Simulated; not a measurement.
A set of 12 reactions (redistribution), with CCSD(T)/CBS values in kJ/mol:

```
                                                                                             reaction      ΔE
                        `O[SiH]([SiH3])Cl` + `O[SiH2]C[AsH2]` → `O[SiH2]C[SiH](O)Cl` + `[SiH3][AsH2]`   -93.2
                        `CO[SiH](C#N)OC` + `N[SiH]([SiH3])Cl` → `CO[SiH2]C#N` + `CO[Si](N)([SiH3])Cl`    -4.0
                  `[CH3][GeH2][CH]=O` + `C[N]([AlH2])[AlH2]` → `O=[CH][GeH2][AlH2]` + `C[N](C)[AlH2]`   116.8
                              `O[SiH2]C(O)O` + `[CH3][SnH2][Cl]` → `OC(O)[SiH3]` + `O[CH2][SnH2][Cl]`   216.2
                                    `B[SiH](C)Cl` + `[AlH2][O]C=S` → `C[SiH](Cl)OC=S` + `[BH2][AlH2]`    48.2
`[NH2][GeH2][NH2]` + `[NH2][Al]([OH])[CH2][SiH3]` → `[NH2][GeH2][CH2][SiH3]` + `[NH2][Al]([NH2])[OH]`   -53.8
                  `[TeH]C1O[SiH2]1` + `N[SiH2][SiH2][SeH]` → `[SeH][SiH2][TeH]` + `N[SiH2]C1O[SiH2]1`   -96.4
`[CH3][Sb]([CH3])[SiH3]` + `[CH3][Ga]([NH2])[OH]` → `[CH3][Sb]([NH2])[SiH3]` + `[CH3][Ga]([CH3])[OH]`    49.2
                                    `CC(=N)BO` + `N[SiH]([SiH3])Cl` → `N[SiH](Cl)BO` + `CC(=N)[SiH3]`    39.3
                                `C[S][Zn][NH2]` + `C[CH2][Zn][F]` → `C[CH2][Zn][NH2]` + `C[S][Zn][F]`    13.5
                        `[CH3][AlH][B](C)F` + `[AlH2][NH]CS` → `CB(F)[NH][AlH2]` + `[CH3][AlH][CH2]S`  -258.7
                          `[F][In]([SH])[Br]` + `C[O][AlH][F]` → `C[O][In]([F])[SH]` + `[F][AlH][Br]`    83.3
```

Isolated molecules relaxed with PBE0-D4/def2-TZVP; ΔE leaves out vibrations. CBS: MP2 limit from def2 TZ/QZ plus the TZ coupled-cluster correction, frozen cores. This one scheme is used for every species. DFT in def2-TZVPP. B3LYP here is the variant with VWN-RPA as its local correlation; programs differ in this. Elements past krypton have def2 core potentials. For As, Br, Ga, Ge, In, Sb, Se, Sn, Te outer-core shells are correlated without core-valence functions, which leaves a few kJ/mol of doubt a bond. Scalar relativity is left out up to krypton. One conformer a species, not always the lowest. Close contacts that the SMILES don't draw, and that count in the energies: Al···F 2.01 Å in `CB(F)[NH][AlH2]`; S···Al 2.50 Å in `[CH3][AlH][CH2]S`.

(1) Give the mean, mean absolute and largest difference (level minus CCSD(T)/CBS, kJ/mol) for: PBE-D4, r2SCAN-D4, PBE0-D4, B3LYP-D4, ωB97X-V, PBE, r2SCAN, B3LYP, MP2/def2-TZVPP, SCS-MP2/def2-TZVPP, HF/def2-QZVPP, MP2/def2-QZVPP, MP2/CBS(def2), CCSD/CBS(def2). (Best estimate.)

The largest T1 diagnostic in the set is 0.018, for `[AlH2][O]C=S` (customary mark 0.02).

CCSD(T)/CBS is a level of theory with its own doubt, and the functionals carry their triple-zeta basis error, so these figures describe this set and don't rank the functionals.

## Answers

(1) The calculation gave: 
```json
{"level": "PBE-D4", "mean": "-0.2", "mean absolute": "8.7", "largest": "-22.0"}
{"level": "r2SCAN-D4", "mean": "-0.9", "mean absolute": "3.7", "largest": "-8.3"}
{"level": "PBE0-D4", "mean": "-0.1", "mean absolute": "5.2", "largest": "-15.7"}
{"level": "B3LYP-D4", "mean": "1.1", "mean absolute": "5.2", "largest": "15.6"}
{"level": "ωB97X-V", "mean": "0.3", "mean absolute": "3.2", "largest": "8.9"}
{"level": "PBE", "mean": "0.4", "mean absolute": "9.7", "largest": "-23.5"}
{"level": "r2SCAN", "mean": "-0.7", "mean absolute": "3.8", "largest": "-8.1"}
{"level": "B3LYP", "mean": "2.1", "mean absolute": "6.9", "largest": "20.1"}
{"level": "MP2/def2-TZVPP", "mean": "0.9", "mean absolute": "4.3", "largest": "11.5"}
{"level": "SCS-MP2/def2-TZVPP", "mean": "1.6", "mean absolute": "2.5", "largest": "8.7"}
{"level": "HF/def2-QZVPP", "mean": "3.6", "mean absolute": "6.5", "largest": "21.5"}
{"level": "MP2/def2-QZVPP", "mean": "0.4", "mean absolute": "4.6", "largest": "-11.2"}
{"level": "MP2/CBS(def2)", "mean": "0.0", "mean absolute": "4.9", "largest": "-12.1"}
{"level": "CCSD/CBS(def2)", "mean": "0.5", "mean absolute": "1.3", "largest": "3.5"}
```

Wall times of runs on species here (4 to 14 atoms): PBE-D4/def2-TZVPP single point (47 runs), 0.55 to 6.5 s each on 2 to 4 threads, plus one NVIDIA H100 GPU for 3 of the runs; r2SCAN-D4/def2-TZVPP single point (47 runs), 1.1 to 11 s each on 2 to 4 threads, plus one NVIDIA H100 GPU for 3 of the runs; wB97X-V/def2-TZVPP single point (47 runs), 1.5 to 18 s each on 2 to 4 threads, plus one NVIDIA H100 GPU for 3 of the runs; MP2/def2-QZVPP single point (40 runs), 2.8 to 54 s each on 2 to 4 threads, plus one NVIDIA H100 GPU for 3 of the runs; CCSD(T)/def2-QZVPP single point (3 runs), 17 s to 3.7 min each on 2 threads, plus one NVIDIA H100 GPU for 2 of the runs; PBE0-D4/def2-TZVP vibrational analysis (32 runs), 14 s to 10 min each on 2 to 4 threads. They ran on various AMD EPYC, Arm Neoverse and Intel Xeon processors (where recorded). Some hosts and some GPUs were shared, so the times are rough. The program was a development build.
